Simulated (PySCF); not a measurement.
The aim was a calculation of H5GaOSi, singlet, at a GFN2-xTB geometry (such geometries of metal compounds can be far from the true shape) with HF/6-31G, IEF-PCM(water) run with PySCF.

Here is a job for PySCF.
```python
from pyscf import gto, scf, solvent

mol = gto.M(
    atom='''
Ga   -0.187646    0.213614    1.189501
H    -1.597964    0.694745    1.605508
H     1.008287   -0.019575    2.142998
O     0.074018   -0.091166   -0.490519
Si    0.330367   -0.373704   -2.086782
H     1.101518    0.765573   -2.589745
H    -0.987342   -0.470237   -2.717900
H     1.075243   -1.631369   -2.176304
''',
    basis='6-31g',
    charge=0,
    spin=0,
    verbose=3,
)

mf = scf.RHF(mol)
mf = mf.PCM()
mf.with_solvent.method = 'IEF-PCM'
mf.with_solvent.eps = 1.78
mf.kernel()
```

The log (banner, timings and long lists left out):

```
WARN: PCM is an experimental feature. It is still in testing.
Features and APIs may be changed in the future.

converged SCF energy = -2289.57726111319
```

Task: Diagnose this run.

Result: The optical dielectric constant of water was typed for the static one. The run ends without an error, but with the wrong result: -2289.57726 Eh against -2289.58141 Eh for the correct input (2.60 kcal/mol). Mend: 78.3553.
```diff
 mf.with_solvent.method = 'IEF-PCM'
-mf.with_solvent.eps = 1.78
+mf.with_solvent.eps = 78.3553
 mf.kernel()
```
